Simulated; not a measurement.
Results of a calculation; reference values are marked as such.
Exchange-correlation energy per electron (eV) across the periodic table, ions of charge +3 in their NIST ground configurations, period by period with the f blocks last; some elements are not shown. Level of theory: scalar-relativistic Kohn-Sham, r2SCAN, spin-unpolarised, spherical densities, finite nucleus; meta-GGA in the generalised Kohn-Sham scheme; Fermi nuclear charge, rms radius of each element as measured or else 0.836 A^(1/3) + 0.57 fm (a radial shooting solver on a logarithmic mesh with Libxc functionals).

B -40.09  C -35.67  N -35.47  O -36.29  F -37.97  Ne -40.17
Mg -45.57  Al -48.62  Si -49.28  P -50.25  S -51.24  Cl -52.37  Ar -53.61
K -54.95  Ca -56.38  Sc -57.89  Ti -59.14  V -60.46  Cr -61.84  Mn -63.28  Fe -64.78  Co -66.32  Ni -67.91  Cu -69.55  Zn -71.23  Ga -72.94  Ge -74.12  As -75.33  Se -76.48  Br -77.65  Kr -78.84
Rb -80.04  Sr -81.26  Zr -83.57  Nb -84.67  Mo -85.80  Tc -86.95  Ru -88.12  Rh -89.32  Pd -90.53  Ag -91.76  Cd -93.01  In -94.28  Sn -95.28  Sb -96.30  Te -97.29  I -98.28  Xe -99.28
Cs -100.3  Ba -101.3  Lu -120.1  Hf -121.2  Ta -122.4  W -123.6  Re -124.7  Os -125.9  Ir -127.1  Pt -128.3  Au -129.5  Hg -130.7  Tl -131.9  Pb -133.0  Bi -134.1  Po -135.2  At -136.3  Rn -137.4
Fr -138.5  Ra -139.6  Lr -158.2  Rf -159.4  Db -160.7  Sg -162.0  Bh -163.3  Hs -164.6
La -102.3  Ce -103.5  Pr -104.6  Nd -105.8  Pm -107.0  Sm -108.3  Eu -109.5  Gd -110.8  Tb -112.1  Dy -113.4  Ho -114.7  Er -116.0  Tm -117.3  Yb -118.7
Ac -140.7  Th -141.8  Pa -143.0  U -144.2  Np -145.3  Pu -146.6  Am -147.8  Cm -149.0  Bk -150.3  Cf -151.6  Es -152.9  Fm -154.2  Md -155.5  No -156.8

Run times: 102 timed runs behind this took 0.08 to 7.2 s of wall time each (median 0.16 s), on one thread (processor not recorded).
